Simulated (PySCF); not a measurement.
Electronic structure of Am⁵⁵⁺ (americium, charge +55) at the TPSSh level

Configuration: [Kr] 4d4, high-spin 5D determinant. All numbers are calculated (PySCF 2.14, scalar relativity by spin-free X2C-1e, in an even-tempered Gaussian basis (18 s from 8 bohr⁻², ratio 2.5; 14 p from 10 bohr⁻², ratio 2.5; 8 d from 10 bohr⁻², ratio 2.5; 4 f from 44 bohr⁻², ratio 2.7; 3 g from 66 bohr⁻², ratio 2.7)).

```
Total energy                                                  : -28097.79 hartree
One-electron energy                                           : -33112.33 hartree
Hartree (Coulomb) energy                                      : 5407.65 hartree
Exchange-correlation energy                                   : -393.12 hartree
⟨S²⟩                                                          : 6.0000
⟨L²⟩                                                          : 6.001
Sum of ⟨r⟩                                                    : 6.393 bohr
Sum of ⟨r²⟩                                                   : 1.596 bohr²
Traceless quadrupole moment −½Σ⟨3z² − r²⟩ along its main axis : -0.0277 e·bohr²
Time after the integrals                                      : of the order of 8 core-seconds
```

```tsv
shell	electrons	mean orbital energy (hartree)	spread (hartree)	rms radius, mean of both spins (bohr)
1s α	1	-4702.61460	0	0.0145
1s β	1	-4702.61390	0	0.0145
2s α	1	-979.32237	0	0.0589
2s β	1	-979.08073	0	0.0589
2p α	3	-830.63248	0.06528	0.0559
2p β	3	-830.40723	0.12336	0.0559
3s α	1	-328.47542	0	0.149
3s β	1	-328.38798	0	0.149
3p α	3	-286.92400	0.16223	0.154
3p β	3	-286.80977	0.19090	0.154
3d α	5	-250.70856	0.14298	0.141
3d β	5	-250.47442	0.22728	0.141
4s α	1	-152.11402	0	0.300
4s β	1	-151.43049	0	0.300
4p α	3	-136.81843	0.08776	0.318
4p β	3	-136.12839	0.25276	0.318
4d α	4	-122.58377	0.19539	0.316
```

Spin-orbit coupling is strong in this species (close to jj coupling), so the high-spin LS determinant is a model state, not a physical level.

Densities and radii are taken from the X2C orbitals without a picture-change correction, which distorts them close to the nucleus.
